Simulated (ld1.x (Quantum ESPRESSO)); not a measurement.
Building the PAW potential for Br (Z = 35) (PBE, scalar-relativistic).

Input for ld1.x (Quantum ESPRESSO) 7.5:

```
&input
   title='Br', zed=35., rel=1, dft='PBE', iswitch=3,
   config='[Ar] 3d10 4s1 4p6',
   nld=3, rlderiv=1.35, eminld=-7.0, emaxld=5.0, deld=0.02
 /
 &inputp
   pseudotype=3, lpaw=.true., tm=.true., lloc=-1, rcloc=0.65,
   nlcc=.true., new_core_ps=.true.,
   which_augfun='PSQ', rmatch_augfun_nc=.true.,
   file_pseudopw='Br.UPF', file_wfcaegen='ae.wfc', file_wfcncgen='nc.wfc', file_beta='beta', file_chi='chi', file_wfcusgen='us.wfc'
 /
6
4S  1  0   1.00   0.00  0.90  1.25  0.0
4S  1  0   0.00   2.80  0.90  1.25  0.0
4P  2  1   6.00   0.00  0.75  0.75  0.0
4P  2  1   0.00  -0.25  0.75  0.75  0.0
3D  3  2  10.00   0.00  1.05  1.10  0.0
3D  3  2   0.00  -4.65  1.05  1.10  0.0
 &test
   configts(1)='3d10 4s1 4p6'
 /
```

Command:

```bash
ld1.x < Br.in > Br.out
```

Output (shortened: banner, matrices, multipoles, cross overlaps and the repeated all-electron block are left out):

```
[... start of the log left out ...]

     s(1S/1S) =  1.000000  <r> =   0.0427  <r2> =    0.0025  r(max) =   0.0279
     s(2S/2S) =  1.000000  <r> =   0.1895  <r2> =    0.0424  r(max) =   0.1584
     s(2P/2P) =  1.000000  <r> =   0.1654  <r2> =    0.0335  r(max) =   0.1280
     s(3S/3S) =  1.000000  <r> =   0.5513  <r2> =    0.3497  r(max) =   0.4817
     s(3P/3P) =  1.000000  <r> =   0.5639  <r2> =    0.3725  r(max) =   0.4817
     s(3D/3D) =  1.000000  <r> =   0.5896  <r2> =    0.4312  r(max) =   0.4305
     s(4S/4S) =  1.000000  <r> =   1.6619  <r2> =    3.1679  r(max) =   1.4115
     s(4P/4P) =  1.000000  <r> =   2.0696  <r2> =    5.0426  r(max) =   1.6606

     ------------------------ End of All-electron run ------------------------

     --------------------- Generating PAW atomic setup --------------------

      Generating local potential from pseudized AE potential:
      Matching radius rcloc =   0.6500

      Local pseudo, rcloc= 0.650 Estimated cut-off energy=    57.55 Ry

      Computing core charge for nlcc:

       r > 0.25 : true rho core
      Core charge pseudized with two Bessel functions
      Integrated core pseudo-charge :  15.45
      Wfc-us  4S rcutus= 1.246  Estimated cut-off energy=    27.06 Ry
      Wfc-us  4S rcutus= 1.246  Estimated cut-off energy=    33.00 Ry
      Wfc-us  3D rcutus= 1.099  Estimated cut-off energy=    99.44 Ry
      Wfc-us  3D rcutus= 1.099  Estimated cut-off energy=   105.74 Ry
      l=   2 integral=    0.000003107 r(ikk)     1.245643095

 %%%%%%%%%%%%%%%%%%%%%%%%%%%%%%%%%%%%%%%%%%%%%%%%%%%%%%%%%%%%%%%%%%%%%%%%%%%%%%
     Error in routine compute_chi (1):
     chi too large beyond r_c
 %%%%%%%%%%%%%%%%%%%%%%%%%%%%%%%%%%%%%%%%%%%%%%%%%%%%%%%%%%%%%%%%%%%%%%%%%%%%%%

     stopping ...
```

The run stopped because the function χ = (ε − T − V_loc)φ does not vanish beyond the cutoff radius.

The run took about 0.12 s on one core of a shared server CPU.
